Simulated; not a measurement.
Harmonic frequencies (cm⁻¹) at PBE0-D4/def2-TZVP from the program: 292, 333, 561, 634, 658, 698, 738, 782, 850, 925, 982, 1125, 1413, 1770, 2263, 2282, 3166, 3267.

Q: Which molecule is it?
A. `O=C=C[SiH3]`
B. `C1=C[SiH2]O1`
C. `C=C1O[SiH2]1`
D. `OC(O)(O)I`

A: C.

Wall-clock times of runs on species here: PBE0-D4/def2-TZVP vibrational analysis (4 runs), 89 s to 1.7 min each. They ran on 2 to 4 threads of Arm Neoverse V1 (where recorded). Some shared hosts; development build.
